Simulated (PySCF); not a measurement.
## Spinor energies of Es⁵⁴⁺ (einsteinium, charge +54)

Start: [Kr] 4d9; 4d3/2 filled at m_j = -1/2, +1/2, +3/2; 4d5/2 filled at m_j = -5/2, -3/2, -1/2, +1/2, +3/2, +5/2. Calculated with PySCF 2.14 in an even-tempered Gaussian basis (16 s from 8.6 bohr⁻², ratio 2.8; 14 p from 11 bohr⁻², ratio 2.8; 9 d from 11 bohr⁻², ratio 2.8; 3 f from 48 bohr⁻², ratio 3): generalised Hartree-Fock with the X2C-1e Hamiltonian and a Gaussian nucleus; one run each with spin-orbit coupling (SO) screened by Boettger's factors, then bare. This is a chosen level, not necessarily the ground level.

| spinor shell | electrons | ε, screened SO (eV) | ε, bare SO (eV) | weight of nominal j (bare SO) | rms radius, bare SO (bohr) |
| --- | --- | --- | --- | --- | --- |
| 1s1/2 | 2 | -142010.9 | -142004.3 | 1.000 | 0.0136 |
| 2s1/2 | 2 | -29755.9 | -29753.8 | 1.000 | 0.0552 |
| 2p1/2 | 2 | -28839.0 | -28960.3 | 1.000 | 0.0457 |
| 2p3/2 | 4 | -23298.6 | -23271.9 | 1.000 | 0.0565 |
| 3s1/2 | 2 | -9797.6 | -9797.0 | 1.000 | 0.140 |
| 3p1/2 | 2 | -9384.1 | -9412.5 | 1.000 | 0.132 |
| 3p3/2 | 4 | -8042.3 | -8035.7 | 1.000 | 0.153 |
| 3d3/2 | 4 | -7420.7 | -7439.5 | 1.000 | 0.131 |
| 3d5/2 | 6 | -7161.9 | -7150.7 | 1.000 | 0.137 |
| 4s1/2 | 2 | -4358.9 | -4358.7 | 1.000 | 0.290 |
| 4p1/2 | 2 | -4168.2 | -4177.3 | 1.000 | 0.286 |
| 4p3/2 | 4 | -3733.9 | -3731.7 | 1.000 | 0.324 |
| 4d3/2 | 3 | -3459.0 | -3465.1 | 1.000 | 0.304 |
| 4d5/2 | 6 | -3374.9 | -3371.3 | 1.000 | 0.315 |

| quantity | screened SO | bare SO |
| --- | --- | --- |
| E (hartree) | -31805.52992 | -31812.79650 |
| M_J | 3/2 | 3/2 |
| ⟨J²⟩ | 3.750 | 3.750 |
| ⟨L²⟩ | 6.334 | 6.354 |
| ⟨S²⟩ | 1.084 | 1.103 |

Each row is a mean over spinors that exchange with the open shell spreads, by up to 18.878 eV (4p1/2).

Breit and QED terms are absent; they matter most for the inner s and p1/2 levels.

Densities and radii are taken from the X2C orbitals without a picture-change correction, which distorts them close to the nucleus.
